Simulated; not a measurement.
Values are calculated unless marked as measured or tabulated.
Problem. The mean radii <r> (bohr) of the occupied orbitals of an atom or ion are listed with their occupations. Level of theory: scalar-relativistic Kohn-Sham, BLYP, spin-polarised, spherical densities, finite nucleus; Fermi nuclear charge, rms radius of each element as measured or else 0.836 A^(1/3) + 0.57 fm (a radial shooting solver on a logarithmic mesh with Libxc functionals).

| orbital | occ. | <r> |
|---|---|---|
| 1s up | 1 | 0.01321 |
| 1s down | 1 | 0.01321 |
| 2s up | 1 | 0.05482 |
| 2s down | 1 | 0.05481 |
| 2p up | 3 | 0.05113 |
| 2p down | 3 | 0.05111 |
| 3s up | 1 | 0.1327 |

Name the element and its charge. Open shells, if any, are filled with parallel spins first.

Solution. Z = 94, plutonium, charge +83: Pu83+ in [Ne] 3s1. The 1s radius gives Z: for a bare nucleus <r> = (2 gamma + 1)/(2Z) with gamma = sqrt(1 - (Z/c)^2), 0.01306 bohr for Z = 94, and screening makes it slightly larger (0.01321 here). The occupations add up to 11, and the charge is Z minus that.

Cost: the run behind this took 0.1 s of wall time on one thread (processor not recorded).
